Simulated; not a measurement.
Values are calculated unless marked as measured or tabulated.
Q: These are the eigenvalues of the occupied orbitals of an atom or ion with whole-number occupations (eV). Code: a radial shooting solver on a logarithmic mesh with Libxc functionals. Model: Dirac Kohn-Sham, SOGGA, spin-unpolarised, spherical densities, finite nucleus; Fermi nuclear charge, rms radius of each element as measured or else 0.836 A^(1/3) + 0.57 fm.

orbital  eigenvalue
1s1/2     -216133.6
2s1/2     -44926.39
2p1/2     -44022.07
2p3/2     -30003.36
3s1/2     -12173.25
3p1/2     -11680.88
3p3/2     -8264.535
3d3/2     -7443.876
3d5/2     -6896.220
4s1/2     -3564.558
4p1/2     -3311.726
4p3/2     -2323.654
4d3/2     -1920.262
4d5/2     -1769.264
4f5/2     -1241.744
4f7/2     -1196.668
5s1/2     -974.3559
5p1/2     -856.7769
5p3/2     -564.1716
5d3/2     -390.3672
5d5/2     -350.4290
6s1/2     -202.9303
6p1/2     -157.2976
5f5/2     -142.3104
5f7/2     -133.1606
6p3/2      -88.8829
6d3/2      -33.9983
6d5/2      -27.7417
7s1/2      -23.8810
7p1/2      -12.4618
7p3/2       -4.7170

Which element is it, and in what charge state? The configuration may be excited. Open shells, if any, are shared by 2j + 1.

A: Z = 117, tennessine, charge 0: Ts in [Rn] 5f14 6d10 7s2 7p5. The list shows which subshells hold electrons but not how many an open one holds; the 1s level, -7942.8 hartree, gives Z - s = 126.0 by -(Z - s)^2/2, which with screening and relativity narrows Z to a few neighbours, and the depths of the outer levels then fix element, charge and occupations together.

The run behind this needed 0.21 s on one thread (processor not recorded).
